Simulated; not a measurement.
Values are calculated unless marked as measured or tabulated.
Problem. The mean radii <r> (bohr) of the occupied orbitals of an atom or ion are listed with their occupations. Code: a radial shooting solver on a logarithmic mesh with Libxc functionals. Model: scalar-relativistic Kohn-Sham, PBEsol, spin-polarised, spherical densities, finite nucleus; Fermi nuclear charge, rms radius of each element as measured or else 0.836 A^(1/3) + 0.57 fm.

orbital  occ.       <r>
1s up       1  0.009471
1s down     1  0.009471
2s up       1   0.03980
2s down     1   0.03980
2p up       3   0.04060
2p down     3   0.04060
3s up       1    0.1042
3s down     1    0.1042
3p up       3    0.1145
3p down     3    0.1145
3d up       5    0.1059
3d down     5    0.1059
4s up       1    0.2222
4s down     1    0.2222
4p up       3    0.2511
4p down     3    0.2511
4d up       5    0.2595
4d down     5    0.2595
4f up       7    0.2458
4f down     7    0.2458
5s up       1    0.4369
5s down     1    0.4369
5p up       3    0.5082
5p down     3    0.5081
5d up       5    0.5717
5d down     5    0.5715
6s up       1    0.8800
6s down     1    0.8793
5f up       7    0.6709
5f down     7    0.6700
6p up       3     1.094
6p down     2     1.093
6d up       5     1.447
6d down     5     1.446
7s up       1     1.938

Name the element and its charge. Open shells, if any, are filled with parallel spins first.

Solution. Z = 114, flerovium, charge +4: Fl4+ in [Hg] 5f14 6p5 6d10 7s1. The 1s radius gives Z: for a bare nucleus <r> = (2 gamma + 1)/(2Z) with gamma = sqrt(1 - (Z/c)^2), 0.009254 bohr for Z = 114, and screening makes it slightly larger (0.009471 here). The occupations add up to 110, and the charge is Z minus that.

Time and hardware: the run behind this took 0.48 s on one thread (processor not recorded).
